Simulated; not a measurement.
Ti V, configuration [He] 2s2 2p5 3s2 3p6 4s1 (not the ground configuration). Calculated with a radial shooting solver on a logarithmic mesh with Libxc functionals: scalar-relativistic Kohn-Sham, Wu-Cohen GGA, spin-polarised, spherical densities, point nucleus; open shells are filled with parallel spins first.

X-ray form factor f0, the Fourier transform of the density (f0(0) = 18):

sin(theta)/lambda (1/angstrom)  f0 (electrons)
0.05                                    17.730
0.1                                     16.989
0.15                                    15.938
0.2                                     14.750
0.25                                    13.547
0.3                                     12.396
0.4                                     10.347
0.5                                      8.710
0.6                                      7.511
0.8                                      6.116
1                                        5.313
1.25                                     4.423
1.5                                      3.564
2                                        2.287

Time and hardware: the calculation behind this needed 0.14 s on one thread of Arm Neoverse V2. The host was shared with other jobs.
